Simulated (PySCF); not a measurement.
PySCF was given this input:
```python
from pyscf import gto, scf, solvent

mol = gto.M(
    atom='''
Si    1.48716328   -0.29254100    0.47693435
F     1.92373272    1.20019383    0.04759980
O     0.04995794   -0.66678724   -0.11977853
C    -1.26758122   -0.22134055    0.10791692
C    -2.20417854   -1.10216825   -0.71283655
C    -1.41301220    1.24992452   -0.26351133
H     1.54596036   -0.23433114    1.92992288
H     2.34176805   -1.21822689   -0.22956070
H    -1.49198583   -0.34943235    1.17721585
H    -3.23832485   -0.82774741   -0.52463023
H    -1.98879480   -0.98093913   -1.77135999
H    -2.05906433   -2.14607663   -0.44737271
H    -0.74452267    1.85780483    0.34058635
H    -2.43610213    1.57804808   -0.10141981
H    -1.15384611    1.39053351   -1.31004702
''',
    basis='6-31g',
    verbose=4,
)

mf = scf.RHF(mol)
mf = mf.PCM()
mf.with_solvent.method = 'IEF-PCM'
mf.with_solvent.eps = 46.826
mf.with_solvent.vdw_scale = 1.1
mf.kernel()
```

Task: What does this run give for the Mulliken (on the basis functions themselves) charges in atom order, HOMO energy?

Result: 
```
Property                                                                                                                                                                                                        Result
------------------------------------------------------------------  --------------------------------------------------------------------------------------------------------------------------------------------------
Mulliken (on the basis functions themselves) charges in atom order  Si1 1.60, F2 -0.63, O3 -1.02, C4 0.21, C5 -0.45, C6 -0.48, H7 -0.22, H8 -0.20, H9 0.18, H10 0.17, H11 0.16, H12 0.17, H13 0.17, H14 0.18, H15 0.17
HOMO energy                                                                                                                                                                                                  -11.95 eV
```
